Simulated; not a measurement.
Species: the berkelium ion Bk2+. Configuration: [Xe] 4f14 5d10 5f9 6s1.75 6p6 7s0.25 (fractional occupations, a model configuration).

All-electron calculation, scalar-relativistic Kohn-Sham, PBEsol, spin-polarised, spherical densities, finite nucleus; open shells are filled with parallel spins first (spin-orbit coupling, left out, can overturn this in heavy ions); Fermi nuclear charge, rms radius 5.82 fm (estimated from 0.836 A^(1/3) + 0.57 fm). Program: a radial shooting solver on a logarithmic mesh with Libxc functionals.

Energy parts (eV):
part                       energy
total                  -871840.49
kinetic                1048337.17
electron-nucleus      -2227027.27
Hartree                 320785.24
exchange-correlation    -13935.64

Orbitals (lengths in bohr, moments of r in powers of bohr; <r^-3> diverges for s and p1/2; r(90%) holds 90 % of the orbital's charge):
orbital  occ.  eigenvalue (eV)  <r^-3>  r(90%)
1s up       1        -132032.1       -  0.0235
1s down     1        -132032.0       -  0.0235
2s up       1        -25214.69       -  0.0828
2s down     1        -25214.65       -  0.0828
2p up       3        -20552.96   59670  0.0819
2p down     3        -20552.92   59670  0.0819
3s up       1        -6484.685       -   0.201
3s down     1        -6484.074       -   0.201
3p up       3        -5206.293   14780   0.212
3p down     3        -5205.651   14780   0.212
3d up       5        -4183.090    1561   0.200
3d down     5        -4182.577    1561   0.200
4s up       1        -1712.712       -   0.420
4s down     1        -1712.289       -   0.420
4p up       3        -1295.822    3997   0.460
4p down     3        -1295.450    3996   0.460
4d up       5        -906.6195   388.9   0.487
4d down     5        -906.2062   388.9   0.487
4f up       7        -505.5231   88.88   0.495
4f down     7        -504.9073   88.88   0.495
5s up       1        -400.7539       -   0.848
5s down     1        -398.8375       -   0.846
5p up       3        -268.6216    1002   0.967
5p down     3        -266.1782    1009   0.964
5d up       5        -137.9316   80.92    1.15
5d down     5        -135.0171   81.62    1.15
6s up       1         -70.9419       -    1.88
6s down  0.75         -68.0852       -    1.90
6p up       3         -39.8490   155.9    2.39
6p down     3         -37.7173   148.8    2.43
5f up       7         -20.1228   9.036    1.93
5f down     2         -17.2079   8.817    2.01
7s up    0.25         -15.8232       -    4.71
7s down     0         -15.0302       -    4.75

The highest occupied level is 7s up at -15.823 eV. The density falls to 0.001 e/bohr^3 at r = 3.76 bohr. The spin density at the nucleus is 670.5 e/bohr^3 (1s 2.0, 2s -2.3, 3s -16.9, 4s 14.9, 5s -63.0, 6s 650.9, 7s 84.8).

Run time: the run behind this took 0.35 s of wall time on one thread (processor not recorded).
